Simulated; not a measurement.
Lr2+, configuration [Xe] 4f14 5d10 5f14 6s1 6p6 7s2 (not the ground configuration).

Method: scalar-relativistic Kohn-Sham, BLYP, spin-polarised, spherical densities, finite nucleus; open shells are filled with parallel spins first (spin-orbit coupling, left out, can overturn this in heavy ions); Fermi nuclear charge, rms radius 5.95 fm (estimated from 0.836 A^(1/3) + 0.57 fm); computed with a radial shooting solver on a logarithmic mesh with Libxc functionals.

Energy parts (hartree):
part                       energy
total                 -37490.1443
kinetic                46602.6799
electron-nucleus      -97141.9522
Hartree                13631.6924
exchange-correlation    -582.5643

Orbitals (lengths in bohr, moments of r in powers of bohr; r(90%) holds 90 % of the orbital's charge):
| orbital | occ. | eigenvalue (hartree) | r(90%) |
|---|---|---|---|
| 1s up | 1 | -5651.424 | 0.0215 |
| 1s down | 1 | -5651.419 | 0.0215 |
| 2s up | 1 | -1106.508 | 0.0753 |
| 2s down | 1 | -1106.506 | 0.0753 |
| 2p up | 3 | -876.6908 | 0.0761 |
| 2p down | 3 | -876.6886 | 0.0761 |
| 3s up | 1 | -289.6790 | 0.183 |
| 3s down | 1 | -289.6770 | 0.183 |
| 3p up | 3 | -227.4551 | 0.196 |
| 3p down | 3 | -227.4531 | 0.196 |
| 3d up | 5 | -182.6806 | 0.186 |
| 3d down | 5 | -182.6786 | 0.186 |
| 4s up | 1 | -79.04383 | 0.380 |
| 4s down | 1 | -79.04061 | 0.380 |
| 4p up | 3 | -58.82246 | 0.420 |
| 4p down | 3 | -58.81887 | 0.420 |
| 4d up | 5 | -41.75842 | 0.444 |
| 4d down | 5 | -41.75446 | 0.444 |
| 4f up | 7 | -24.83596 | 0.443 |
| 4f down | 7 | -24.83217 | 0.443 |
| 5s up | 1 | -19.13317 | 0.754 |
| 5s down | 1 | -19.12738 | 0.753 |
| 5p up | 3 | -12.58523 | 0.866 |
| 5p down | 3 | -12.57873 | 0.866 |
| 5d up | 5 | -6.65743 | 1.02 |
| 5d down | 5 | -6.64668 | 1.02 |
| 6s up | 1 | -3.42699 | 1.65 |
| 6s down | 0 | -3.39759 | 1.65 |
| 6p up | 3 | -1.88081 | 2.11 |
| 6p down | 3 | -1.85784 | 2.12 |
| 5f up | 7 | -1.26737 | 1.52 |
| 5f down | 7 | -1.24804 | 1.52 |
| 7s up | 1 | -0.73808 | 4.09 |
| 7s down | 1 | -0.73574 | 4.10 |

The highest occupied level is 7s down at -20.021 eV. The configuration is held as typed, so some empty levels lie below it. The spin density at the nucleus is 4793 e/bohr^3 (1s 13, 2s 4, 3s 2, 4s -0, 5s 3, 6s 4768, 7s 3). Spin moment in Bohr magnetons: 1. The electron density at the nucleus is 1.782e+07 e/bohr^3 (large components only). The density falls to 0.001 e/bohr^3 at r = 4.29 bohr.

The run behind this took 0.45 s on one thread (processor not recorded).
